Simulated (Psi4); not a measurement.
LaO (SMILES [O]=[La]), doublet, geometry from GFN2-xTB (such geometries of metal compounds can be far from the true shape) (core potentials on La).

Input for Psi4:
```
memory 2 GB

molecule mol {
0 2
La   -0.000000   -0.000000   -0.248835
O     0.000000    0.000000    1.772953
}

set {
  basis def2-sv(p)
  reference uks
}

energy('svwn')
print_variables()
```

Task: What does this run give for the total energy, nuclear repulsion energy, <S^2>?

Result: 
The total energy is -106.4953 Eh, the nuclear repulsion energy is 23.0329 Eh and the <S^2> comes out as 0.752.

These values belong to the state on which the SCF converged, which isn't shown to be the lowest.
